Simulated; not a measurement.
A set of 12 reactions (group exchange), with CCSD(T)/CBS values in kJ/mol:

```csv
reaction,ΔE
`C=C[SiH]1CN1` + `O/C=C\Cl` → `Cl[SiH]1CN1` + `C=C/C=C\O`,-140.2
`B[Se]C` + `[CH3][GeH2][Cl]` → `[CH3][GeH]([CH3])[Cl]` + `B[SeH]`,-40.2
`O[SiH2]C[Si](O)(Cl)Cl` + HBr → `O[SiH](Cl)Cl` + `O[SiH2]CBr`,90.5
`C=C[SiH]1CN1` + CH₃SH → `C1N[SiH2]1` + `C=CCS`,33.4
`C=[CH][AlH][CH3]` + `[SiH3]Cl` → `C=[CH][AlH][SiH2]Cl` + CH₄,-10.8
`[NH2][Cr](=[O])(=[O])[Cl]` + `NCCCF` → `[NH2][Cr]([NH2])(=[O])=[O]` + `FCCCCl`,42.2
`B[Si]1(O)CN1` + `O[SiH](F)F` → `B[Si](O)(F)F` + `O[SiH]1CN1`,2.3
`B[CH](B)[AlH2]` + `C[SiH3]` → `B[SiH2]C` + `B[CH2][AlH2]`,87.2
`F[Si](F)([SeH])[SeH]` + `[Cl][InH][Cl]` → `[Cl][In]([Cl])[SeH]` + `F[SiH](F)[SeH]`,-44.0
`C=C[SiH2][SiH2]O` + `[SnH4]` → `C=C[SiH2][SnH3]` + `O[SiH3]`,-38.2
`C=C(CC)C(=O)O` + CH₄ → `C=C(C)C(=O)O` + `CC`,11.2
`[SiH3][SiH2][SiH2][SiH2][SiH2][SiH3]` + `BS[SiH3]` → `BS[SiH2][SiH2][SiH3]` + `[SiH3][SiH2][SiH2][SiH3]`,5.6
```

Program: an electronic-structure code. Geometries: PBE0-D4/def2-TZVP. ΔE: electronic, gas phase. CCSD(T)/CBS adds triple-zeta CCSD(T) − MP2 to the extrapolated MP2 energy (def2 sets, frozen cores). This one scheme is used for every species. Double bonds are as drawn, so ΔE can hold a change between cis and trans. DFT in def2-TZVPP. B3LYP here is the variant with VWN-RPA as its local correlation; programs differ in this. def2 core potentials past Kr. For Br, Cr, Ge, In, Se, Sn outer-core shells are correlated without core-valence functions, which leaves a few kJ/mol of doubt a bond. Scalar relativity is left out up to krypton. Each species was taken in one conformer, which may not be the lowest. Close contacts that the SMILES don't draw, and that count in the energies: H···Al 2.01 Å in `B[CH](B)[AlH2]`.

(1) Give the mean, mean absolute and largest difference (level minus CCSD(T)/CBS, kJ/mol) for: PBE-D4, r2SCAN-D4, PBE0-D4, B3LYP-D4, ωB97X-V, ωB97M-V, B2PLYP, r2SCAN, B3LYP, HF/def2-TZVPP, SCS-MP2/def2-TZVPP, MP2/def2-QZVPP, SCS-MP2/def2-QZVPP, MP2/CBS(def2). (Estimate.)

The largest T1 diagnostic in the set is 0.035, for `[NH2][Cr]([NH2])(=[O])=[O]` (customary mark 0.02).

CCSD(T)/CBS is a level of theory with its own doubt, and the functionals carry their triple-zeta basis error, so these figures describe this set and don't rank the functionals.

Results:

(1) Computed: 
```
             level  mean  mean absolute  largest
            PBE-D4   2.2            5.2    -13.5
         r2SCAN-D4   2.4            4.2      8.7
           PBE0-D4   1.6            4.0    -10.2
          B3LYP-D4   0.3            2.8     -7.0
           ωB97X-V   0.9            2.8      9.7
           ωB97M-V   2.4            3.1      8.3
            B2PLYP   0.2            4.4     17.6
            r2SCAN   1.8            4.1      8.3
             B3LYP  -2.5            4.8    -13.1
     HF/def2-TZVPP  -6.3            9.1    -32.1
SCS-MP2/def2-TZVPP   2.7            5.2     39.3
    MP2/def2-QZVPP   4.1            6.3     42.1
SCS-MP2/def2-QZVPP   2.2            5.3     36.7
     MP2/CBS(def2)   3.6            6.2     39.2
```

Wall times of runs on species here (2 to 20 atoms): PBE-D4/def2-TZVPP single point (46 runs), 0.3 to 4.8 s each on 2 to 4 threads, plus one NVIDIA H100 GPU for 3 of the runs; B3LYP-D4/def2-TZVPP single point (46 runs), 0.4 to 9 s each on 2 to 4 threads, plus one NVIDIA H100 GPU for 3 of the runs; wB97X-V/def2-TZVPP single point (46 runs), 0.75 to 12 s each on 2 to 4 threads, plus one NVIDIA H100 GPU for 3 of the runs; MP2/def2-QZVPP single point (34 runs), 4.3 s to 1.7 min each on 2 to 4 threads, plus one NVIDIA H100 GPU for 3 of the runs; CCSD(T)/def2-QZVPP single point (11 runs), 3.9 s to 4.8 min each on 2 to 4 threads, plus one NVIDIA H100 GPU for 5 of the runs; PBE0-D4/def2-TZVP vibrational analysis (37 runs), 1.7 s to 5.1 min each on 2 to 4 threads, plus one NVIDIA H100 GPU for 2 of the runs. They ran on various AMD EPYC, Arm Neoverse and Intel Xeon processors (where recorded). Some hosts and some GPUs were shared, so the times are rough. The program was a development build.
